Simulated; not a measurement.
Results of a calculation; reference values are marked as such.
Q: Isoelectronic series with 55 electrons, all held in the configuration [Xe] 6s1, which need not be the ground one along the series. Level of theory: scalar-relativistic Kohn-Sham, PBE, spin-polarised, spherical densities, finite nucleus; open shells are filled with parallel spins first (spin-orbit coupling, left out, can overturn this in heavy ions); Fermi nuclear charge, rms radius of each element as measured or else 0.836 A^(1/3) + 0.57 fm (a radial shooting solver on a logarithmic mesh with Libxc functionals). Total energies (hartree) and orbital eigenvalues (hartree):

ion,E (hartree),6s up,5p down,5p up
Cs,-7786.6387,-0.08333,-0.49343,-0.49661
La2+,-8492.2459,-0.55076,-1.36056,-1.36708
Pr4+,-9233.2032,-1.20782,-2.47236,-2.48128
Pm6+,-10009.8478,-2.02190,-3.79298,-3.80395
Eu8+,-10822.5870,-2.98103,-5.30886,-5.32168
Tb10+,-11671.9763,-4.07913,-7.01279,-7.02736
Ho12+,-12558.4284,-5.31282,-8.90056,-8.91679
Tm14+,-13482.6236,-6.68027,-10.96955,-10.98740
Lu16+,-14445.0767,-8.18055,-13.21819,-13.23761
Ta18+,-15446.6195,-9.81349,-15.64555,-15.66653
Re20+,-16487.8678,-11.57930,-18.25120,-18.27373
Ir22+,-17569.6109,-13.47866,-21.03509,-21.05914
Au24+,-18692.6985,-15.51254,-23.99740,-24.02297
Tl26+,-19858.0279,-17.68221,-27.13855,-27.16565
Bi28+,-21066.5664,-19.98923,-30.45916,-30.48779
At30+,-22319.4324,-22.43543,-33.95996,-33.99012
Fr32+,-23617.3468,-25.02259,-37.64190,-37.67361
Ac34+,-24962.3602,-27.75359,-41.50590,-41.53918
Pa36+,-26355.1899,-30.63058,-45.55316,-45.58801
Np38+,-27797.3619,-33.65650,-49.78488,-49.82133
Am40+,-29289.8018,-36.83393,-54.20247,-54.24055
Es44+,-32436.7607,-43.66138,-63.60048,-63.64189

Estimate the row of Bk42+.

A: E (hartree) -30836.3780; 6s up -40.16825; 5p down -58.80708; 5p up -58.84681.

Time and hardware: 23 timed runs behind this took 0.23 to 0.26 s of wall time each (median 0.24 s), on one thread (processor not recorded).
